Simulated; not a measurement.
The numbers below are computed, except where a source is named.
Task: These are the eigenvalues of the occupied orbitals of an atom or ion with whole-number occupations (eV). Code: a radial shooting solver on a logarithmic mesh with Libxc functionals. Model: scalar-relativistic Kohn-Sham, PBE, spin-unpolarised, spherical densities, finite nucleus; Fermi nuclear charge, rms radius of each element as measured or else 0.836 A^(1/3) + 0.57 fm.

1s: -157922.3
2s: -31261.82
2p: -24694.61
3s: -8406.744
3p: -6631.836
3d: -5377.914
4s: -2496.053
4p: -1918.548
4d: -1440.278
4f: -970.7740
5s: -797.2978
5p: -605.0898
5d: -431.3899
6s: -300.5930
5f: -264.9166
6p: -237.5226
6d: -177.7723
7s: -149.7550

Which element is it, and in what charge state? The configuration may be excited.

Result: Z = 104, rutherfordium, charge +12: Rf12+ in [Rn] 5f3 6d1 7s2. The list shows which subshells hold electrons but not how many an open one holds; the 1s level, -5803.5 hartree, gives Z - s = 107.7 by -(Z - s)^2/2, which with screening and relativity narrows Z to a few neighbours, and the depths of the outer levels then fix element, charge and occupations together.

Timing: the run behind this took 0.25 s of wall time on one thread (processor not recorded).
